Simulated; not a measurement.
Input (r2SCAN/def2-TZVPD):

Input:
```yaml
crystal:
  periodic: [false, false, false]
  atoms:
    - {symbol: Ga, position_ang: [0.69600210, 0.33511420, 0.24098457]}
    - {symbol: Br, position_ang: [-0.59278037, 1.38253484, -1.41382864]}
    - {symbol: Br, position_ang: [-0.02367863, -1.67935028, 1.20038516]}
basis:
  gaussian:
    orbitals: def2-TZVPD
hamiltonian:
  xc: {name: r2SCAN}
total_charge: -1
```

End of the output:

```
integrals: 0.12 GiB planned
1216 factors; their error is unknown
mean field: 0.68 GiB planned
mean field evaluation 1: about -192473.6293 eV, gradient 3.0e1 eV
mean field evaluation 2: about -192472.8965 eV, gradient 4.0e1 eV
mean field evaluation 4: about -192474.4985 eV, gradient 7.8e-1 eV
mean field evaluation 8: about -192474.4697 eV, gradient 9.9e-3 eV
mean field evaluation 16: about -192474.4697 eV, gradient 1.9e-5 eV
mean field -192474.46965450 eV, -7073.3062959216 hartree, gradient 1.9e-5 eV, S^2 0.000000; 0 other end points of the search recorded, 0 dependent functions left out
reference -192474.46967087 eV, -7073.3062965231 hartree; 51, 51 occupied and 117, 117 virtual orbitals, 1216 factors
Total energy: -192474.46967087 eV, -7073.3062965231 hartree
```

This state (charge -1, singlet) is run at the relaxed geometry of the species with charge 0 and multiplicity 2.
